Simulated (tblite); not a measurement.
Compound: C6H8FOSi (doublet state).
Cartesian coordinates in Å at the GFN2-xTB level; atoms count from 1:
```
atom  x, y, z in Å
C1     3.294   -0.311   -1.206
C2     2.244    0.120   -0.826
C3     0.970    0.613   -0.363
C4     0.715    0.176    1.091
O5    -0.507    0.653    1.607
C6    -1.648   -0.028    1.150
C7    -2.005    0.334   -0.296
F8    -3.102   -0.423   -0.682
Si9   -0.501    0.044   -1.464
H10    4.218   -0.676   -1.542
H11    1.004    1.711   -0.378
H12    1.484    0.597    1.745
H13    0.759   -0.921    1.164
H14   -1.507   -1.117    1.219
H15   -2.460    0.261    1.824
H16   -2.346    1.378   -0.337
H17   -0.618    0.794   -2.716
```

Method: GFN2-xTB as coded in tblite; computed harmonic values from a numerical Hessian at the method's own geometry, unscaled. Errors from tens to a few hundred cm⁻¹ against measured bands are possible. Modes of hydrogen on silicon can be 10 to 20 % off. One conformer, not necessarily the lowest. Open shells enter through the occupations alone, without spin polarisation, and single modes of such species can be off by tens of per cent.

Harmonic wavenumbers (cm⁻¹): 50.8, 110.3, 115.2, 193.7, 249.9, 266.0, 325.2, 364.3, 382.4, 391.2, 442.1, 491.1, 550.6, 556.2, 616.6, 657.8, 659.9, 694.6, 944.5, 947.5, 999.1, 1020.0, 1031.0, 1051.8, 1059.9, 1109.8, 1137.2, 1188.6, 1220.8, 1249.5, 1262.7, 1281.6, 1327.6, 1337.5, 1464.0, 1469.7, 2248.8, 2285.6, 2868.8, 2870.4, 2880.2, 2884.2, 2954.9, 2959.7, 3400.8.

A = 2556, B = 941.6, C = 728.9 MHz; mass 143.033 u (most abundant isotopes); point group C1, symmetry number 1; spin multiplicity 2.

Problem. What is the zero-point energy?

Solution. Half the sum of the wavenumbers: 26787 cm⁻¹ = 320.44 kJ/mol.

Problem. What is S at 298.15 K and 1 bar for an ideal gas of classical rigid rotors and harmonic oscillators?

Solution. Translation 170.75, rotation 123.82, vibration 109.72, spin (R ln 2) 5.76: S = 410.1 J/(mol K).

Problem. And Cp and H(298.15 K) − H(0)?

Solution. Cp = 160.48 J/(mol K), of which vibrations give 127.22 (their classical limit is 45 R = 374.2); H(298.15 K) − H(0) = 28.19 kJ/mol without the zero-point energy, 18.28 from vibrations.

Problem. How do the functions run with temperature in this model?

Solution. 
| T (K) | S (J/(mol K)) | Cp (J/(mol K)) | H − H(0) (kJ/mol) | G − H(0) (kJ/mol) | ln q(vib) |
| --- | --- | --- | --- | --- | --- |
| 50 | 250.0 | 49.3 | 1.97 | -10.53 | 0.35 |
| 100 | 290.8 | 71.5 | 4.98 | -24.10 | 1.24 |
| 373.15 | 449.3 | 189.7 | 41.35 | -126.31 | 7.69 |
| 500 | 510.7 | 230.4 | 68.11 | -187.26 | 10.85 |
| 750 | 615.4 | 284.9 | 133.09 | -328.45 | 16.86 |
| 1000 | 702.4 | 319.1 | 208.90 | -493.49 | 22.39 |

q(vib) and H(0) count from the zero-point level.

Problem. What must be added to the electronic energy to get the Gibbs energy at 298.15 K and 1 bar?

Solution. ZPE + [H(298.15 K) − H(0)] − T·S = 320.44 + 28.19 − 122.26 = 226.37 kJ/mol.

Problem. Blend soft modes into free rotors: weight 1/[1 + (100 cm⁻¹/ν̃)⁴] for the oscillator and the rest for a rotor with moment μB/(μ + B), μ = h/(8π²ν), B = 10⁻⁴⁴ kg m². What vibrational entropy results?

Solution. 103.34 J/(mol K) in place of 109.72, which changes −T·S at 298.15 K by +1.90 kJ/mol.

Hindered rotation and anharmonicity are outside this model. Other conformers, if any are populated, would add a mixing term that is left out. The structure is chiral; the term R ln 2 for an equal mix with its mirror image is left out.

The run took 0.71 s on an Arm Neoverse V1 with one thread, on a shared host. This covers the Hessian and the dipole derivatives.
